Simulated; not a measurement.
Gas-phase electronic energies from the program, PBE0-D4/def2-TZVP geometries. CCSD(T)/CBS is the MP2 limit (def2-TZVPP, def2-QZVPP) plus CCSD(T) − MP2 in def2-TZVPP, frozen cores. Functionals use def2-TZVPP. HSE06 is defined as in plane-wave codes. def2 core potentials past Kr. For In outer-core shells are correlated without core-valence functions, which leaves a few kJ/mol of doubt a bond. Each species was taken in one conformer, which may not be the lowest.

`CC[O][InH2]` + `N=C(O)O` → `N=C(O)[O][InH2]` + `CCO`  (ligand exchange at the In–O bond)

Task: Is it downhill or uphill in electronic energy at CCSD(T)/CBS, and by how much? (Estimate.)

Result: Computed: Downhill: ΔE = -25.3 kJ/mol.

Task: What do these levels give: r2SCAN-D4, PBE0-D4, BHLYP-D4, CAM-B3LYP-D4, PBE-QIDH, r2SCAN, HSE06, BHLYP, LC-ωPBE, MP2/def2-SVP, SCS-MP2/def2-QZVPP, HF/CBS(def2)? (Estimate.)

Result: Computed: r2SCAN-D4 -21.2, PBE0-D4 -23.5, BHLYP-D4 -27.9, CAM-B3LYP-D4 -24.7, PBE-QIDH -25.7, r2SCAN -21.4, HSE06 -24.2, BHLYP -29.1, LC-ωPBE -25.6, MP2/def2-SVP -19.9, SCS-MP2/def2-QZVPP -25.9, HF/CBS(def2) -35.1 kJ/mol.

Largest T1 diagnostic among the species: 0.016.

From PBE to PBE0 (25 % exact exchange), in def2-TZVPP and without D4, ΔE moves by −4.5 kJ/mol. In def2-TZVPP, CCSD(T) changes the Hartree–Fock value by +9.4 kJ/mol (the triples alone add +1.6 kJ/mol) and MP2 changes it by +10.3 kJ/mol. At CCSD(T), def2-SVP lies +5.1 kJ/mol from the extrapolated value and def2-TZVPP +0.1 kJ/mol.

Wall-clock times of runs on species here (7 to 11 atoms): PBE0-D4/def2-TZVPP single point (4 runs), 1.5 to 4.4 s each on 2 threads; PBE0-D4/def2-TZVP vibrational analysis (4 runs), 47 s to 5.3 min each on 2 threads, plus one NVIDIA H100 GPU for one of the runs. They ran on AMD EPYC 7R13 or Arm Neoverse V2 (where recorded). Some hosts and some GPUs were shared, and the program was a development build.
